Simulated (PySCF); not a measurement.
H2AlO2, doublet, geometry from GFN2-xTB (such geometries of metal compounds can be far from the true shape) (the spin is typed, not shown lowest).

The PySCF input:
```python
from pyscf import gto, scf, solvent

mol = gto.Mole()
mol.atom = '''
    Al    0.02548477   -0.26116017   -0.02253997
    O     1.18195160    0.36364511   -1.03551232
    H     1.82709046    0.77130473   -1.60055557
    O    -1.21245260   -0.05108024    1.06248888
    H    -1.91438456    0.12325855    1.67776272
'''
mol.basis = '6-31+g*'
mol.spin = 1
mol.verbose = 4
mol.build()

mf = scf.UHF(mol)
mf = mf.PCM()
mf.with_solvent.method = 'IEF-PCM'
mf.with_solvent.eps = 78.3553
mf.with_solvent.lebedev_order = 41
mf.kernel()
mf.analyze()
```

What does this run give for the nuclear repulsion energy, number of basis functions, dipole moment, total energy, HOMO energy?


| Property | Result |
|---|---|
| nuclear repulsion energy | 93.2267 Eh |
| number of basis functions | 62 |
| dipole moment | 2.21 D |
| total energy | -392.857484 Ha |
| HOMO energy | -7.40 eV |

These values belong to the state on which the SCF converged, which isn't shown to be the lowest.
